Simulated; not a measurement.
Co3(CO)9(mu3-CBr) (Co3C10BrO9). Charge 0, multiplicity 3. Geometry PBE-D4/def2-SVP, that of the neutral singlet; atoms count from 1.

Cartesian coordinates in Å:
```
C 0.394 0.973 0.720
Br 0.977 2.411 1.784
Co -1.039 -0.245 0.940
C -1.606 -1.883 0.401
O -1.944 -2.937 0.069
C -2.453 0.742 0.592
O -3.421 1.361 0.437
C -1.123 -0.248 2.721
O -1.228 -0.206 3.871
Co 1.272 -0.613 0.171
C 1.322 -1.567 1.648
O 1.440 -2.211 2.604
C 2.950 -0.009 0.164
O 4.045 0.354 0.220
C 1.195 -1.913 -1.093
O 1.148 -2.723 -1.917
Co -0.213 0.909 -1.074
C 1.264 1.153 -1.999
O 2.193 1.373 -2.655
C -0.897 2.552 -1.189
O -1.283 3.636 -1.295
C -1.179 -0.126 -2.208
O -1.816 -0.784 -2.913
```

Single mean-field runs in def2-TZVP are fitted with def2-universal-jkfit. The charge 0 triplet is spin-contaminated (final ⟨S²⟩ up to 2.25, 2.00 for a pure state). At PBE0-D4/def2-TZVP a singlet of charge 0 lies 0.97 eV below the triplet at the same geometry. That singlet is doubtful there (restricted singlet, unstable towards broken spin symmetry at other levels and untested here).

Q: Estimate the Mulliken populations from the PBE0/def2-TZVP orbitals of the program.

A: 
| atom | charge (e) | spin (α − β) | d electrons |
| --- | --- | --- | --- |
| C1 | 0.16 | -0.44 | – |
| Br2 | -0.04 | -0.05 | – |
| Co3 | 0.16 | 1.02 | 7.69 |
| C4 | -0.01 | -0.01 | – |
| O5 | -0.05 | -0.02 | – |
| C6 | 0.00 | 0.02 | – |
| O7 | -0.07 | -0.02 | – |
| C8 | 0.02 | 0.02 | – |
| O9 | -0.05 | -0.02 | – |
| Co10 | 0.14 | 0.67 | 7.72 |
| C11 | -0.01 | 0.03 | – |
| O12 | -0.08 | -0.04 | – |
| C13 | 0.01 | 0.00 | – |
| O14 | -0.06 | -0.01 | – |
| C15 | -0.02 | 0.00 | – |
| O16 | -0.06 | -0.02 | – |
| Co17 | 0.15 | 0.89 | 7.70 |
| C18 | -0.02 | 0.03 | – |
| O19 | -0.07 | -0.03 | – |
| C20 | 0.02 | 0.01 | – |
| O21 | -0.05 | 0.00 | – |
| C22 | -0.01 | -0.01 | – |
| O23 | -0.05 | -0.02 | – |
Mulliken values and Mayer orders depend strongly on the basis.

Q: Where does the spin sit?

A: Summed by element: C -0.34, Br -0.05, Co 2.58, O -0.19, of 2 unpaired in all. Largest on single atoms: Co3 1.02, Co17 0.89, Co10 0.67.

Q: And the Mayer bond orders between bonded heavy atoms (over 0.3)?

A: C1–Co3 0.74 (1.89 Å); C1–Co10 0.83 (1.89 Å); C1–Co17 0.80 (1.89 Å); Co3–C4 0.80 (1.81 Å); Co3–C6 0.88 (1.76 Å); Co3–C8 0.83 (1.78 Å); Co3–Co10 0.39 (2.46 Å); Co10–C11 0.89 (1.76 Å); Co10–C13 0.85 (1.78 Å); Co10–C15 0.82 (1.81 Å); Co17–C18 0.87 (1.76 Å); Co17–C20 0.84 (1.78 Å); Co17–C22 0.83 (1.81 Å); C1–Br2 1.05 (1.88 Å); C4–O5 2.31 (1.16 Å); C6–O7 2.29 (1.16 Å); C8–O9 2.34 (1.16 Å); C11–O12 2.27 (1.16 Å); C13–O14 2.31 (1.16 Å); C15–O16 2.30 (1.16 Å); C18–O19 2.28 (1.16 Å); C20–O21 2.33 (1.16 Å); C22–O23 2.30 (1.16 Å).
